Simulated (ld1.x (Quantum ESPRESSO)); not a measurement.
**U (Z = 92) TM: all-electron and pseudo phase curves**

uranium (U), norm-conserving Troullier–Martins (Kleinman–Bylander form), made with ld1.x (Quantum ESPRESSO) 7.5 (PBEsol, scalar-relativistic). Core [Xe] 4f14 5d10 6s2, reference 5f3 6p6 6d0 7s0 7p0 (charge +3). Waves: 7s (bound, empty): rc 1.45 bohr; 6p (bound): rc 2.80 bohr; 6d (bound, empty): rc 2.45 bohr; 5f (bound): rc 1.65 bohr. Local part: all-electron potential smoothed inside 1.15 bohr (lloc = -1). Core correction: Bessel-smoothed model core inside 0.80 bohr.

The phase is arctan(r·u′/u) with u = r·R(r), unwrapped; energies in Ry, scanned from -5 to 5 Ry. A pole is an energy at which the radial function vanishes at the test radius. The pseudo phase is shifted by a multiple of π to meet the all-electron one at the reference energy, and phase errors are pseudo minus all-electron; the curves can meet again beyond the range given. Levels narrower than the energy grid can be missing from the lists of poles.

```csv
channel,radius (bohr),reference energy (Ry),"poles, all-electron","poles, pseudo",unbroken range about the reference energy with phases within 0.05 rad,phase error 1 Ry above the reference energy (rad)
s,3.03,-1.59,0.86,0.81,below 2.9,-0.002
p,3.03,-3.35,"-3.13, 2.66","-3.13, 1.83",below -1.1,-0.004
d,3.03,-1.63,-0.77,"-4.33, -0.77",-4.3 to 1.6,+0.000
f,3.03,-1.89,"-1.79, 2.31","-1.79, 2.33",below 4.7,+0.000
```

Note: ghost states, extra bound levels that the all-electron valence spectrum of the same l lacks: s at -372.2 eV, p at -170.9 eV, s at -71.5 eV, d at -59.1 eV. A true bound ghost makes a file unfit for plane-wave use. The 7s radius (1.45 bohr) lies inside the outermost node of the all-electron wave (1.71 bohr), which a nodeless pseudo-wave cannot match soundly.

Phases in the p channel:

```json
{"E (Ry)": "-5.00", "all-electron": "1.354", "pseudo": "1.354"}
{"E (Ry)": "-4.48", "all-electron": "1.312", "pseudo": "1.312"}
{"E (Ry)": "-3.96", "all-electron": "1.198", "pseudo": "1.196"}
{"E (Ry)": "-3.44", "all-electron": "-0.912", "pseudo": "-0.913"}
{"E (Ry)": "-2.92", "all-electron": "-1.659", "pseudo": "-1.660"}
{"E (Ry)": "-2.40", "all-electron": "-1.762", "pseudo": "-1.765"}
{"E (Ry)": "-1.88", "all-electron": "-1.845", "pseudo": "-1.853"}
{"E (Ry)": "-1.36", "all-electron": "-1.966", "pseudo": "-1.992"}
{"E (Ry)": "-0.84", "all-electron": "-2.238", "pseudo": "-2.357"}
{"E (Ry)": "-0.32", "all-electron": "-3.132", "pseudo": "-3.579"}
{"E (Ry)": "0.20", "all-electron": "-4.138", "pseudo": "-4.330"}
{"E (Ry)": "0.72", "all-electron": "-4.446", "pseudo": "-4.543"}
{"E (Ry)": "1.24", "all-electron": "-4.570", "pseudo": "-4.642"}
{"E (Ry)": "1.76", "all-electron": "-4.639", "pseudo": "-4.705"}
{"E (Ry)": "2.28", "all-electron": "-4.686", "pseudo": "-4.758"}
{"E (Ry)": "2.80", "all-electron": "-4.721", "pseudo": "-4.813"}
{"E (Ry)": "3.32", "all-electron": "-4.753", "pseudo": "-4.891"}
{"E (Ry)": "3.84", "all-electron": "-4.785", "pseudo": "-5.057"}
{"E (Ry)": "4.36", "all-electron": "-4.822", "pseudo": "-5.837"}
{"E (Ry)": "4.88", "all-electron": "-4.870", "pseudo": "-7.359"}
```

The phases are scanned on a grid, which can step over a narrow ghost, so a range of agreement may be shorter than given.

Timing: the calculation behind this took 3.2 s on one thread (processor not recorded).
